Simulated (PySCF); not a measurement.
Several species in one continuum solvent.

Computed with PySCF at PBE0/pcSseg-1, non-relativistic, each on one gas-phase PBE0-D3(BJ)/def2-SVP geometry that isn't relaxed in the solvent. The solvent is an IEF-PCM continuum (cavity from Bondi-type radii × 1.2). Only the electrostatic response of the medium enters. Spin–orbit coupling is left out although an atom past zinc is present.

Question: Order them by E(solvent) − E(gas) in chloroform (ε = 4.711), most negative first (kcal/mol).
A. `[CH3:1][CH:2]([CH3:3])[O:4][C@H:5]([F:6])[C:7]([F:8])([F:9])[F:10]` with C1–C2–O4–C5 -148°, C2–O4–C5–F6 -79°
B. `[CH3:1][C:2](=[O:3])[NH:4][GaH2-:5][AsH3+:6]` with C1–C2–N4–Ga5 180°, C2–N4–Ga5–As6 10°
C. `[F:1][CH2:2][CH2:3][CH2:4][O:5][CH2:6][C:7]([F:8])([F:9])[F:10]` with F1–C2–C3–C4 -59°, C2–C3–C4–O5 -62°, C3–C4–O5–C6 162°, C4–O5–C6–C7 81°
D. `[CH3:1][CH2:2][CH2:3]/[C:4]([SiH3:5])=[CH:6]\[SiH3:7]` with C1–C2–C3–C4 -62°, C2–C3–C4–Si5 -57°
E. `[CH3:1][C@@H:2]1[CH2:3][P@@:4]1(=[O:5])[c:6]1[cH:7][cH:8][o:9][cH:10]1` with C3–P4–C6–C7 24°
F. `[CH3:1][CH2:2][O:3][C@@H:4]([F:5])[CH2:6][C:7]([F:8])([F:9])[F:10]` with C1–C2–O3–C4 178°, C2–O3–C4–F5 73°, O3–C4–C6–C7 69°

Answer: E (-6.9), B (-5.2), C (-3.9), F (-3.7), A (-3.2), D (-0.7).

```
                    SMILES  charge  ΔE (kcal/mol)  polarisation term (kcal/mol)  HOMO shift (eV)  dipole gas (D)  dipole solvent (D)  atoms
C[C@@H]1C[P@@]1(=O)c1ccoc1       0           -6.9                          -7.8             0.00            4.18                5.22     19
  CC(=O)[NH][GaH2-][AsH3+]       0           -5.2                          -5.8            -0.01            1.04                1.20     15
            FCCCOCC(F)(F)F       0           -3.9                          -4.2            +0.17            1.34                1.48     18
     CCO[C@@H](F)CC(F)(F)F       0           -3.7                          -3.9            +0.15            1.65                1.83     18
    CC(C)O[C@H](F)C(F)(F)F       0           -3.2                          -3.5            +0.16            3.30                3.81     18
    CCC/C([SiH3])=C\[SiH3]       0           -0.7                          -0.8            +0.09            0.71                0.86     21
```

Over the 6 neutral species the correlation coefficient of ΔE with the squared gas-phase dipole is -0.61. The polarisation term is half the interaction of the solute with the induced surface charges.

Timing: 12 timed runs behind this (PBE0/pcSseg-1 NMR shielding; inputs of 15 to 21 atoms) took 43 s to 2.2 min of wall time each (median 88 s), on one thread of various Arm Neoverse and Intel Xeon processors. The hosts were shared with other jobs, which can slow a run.
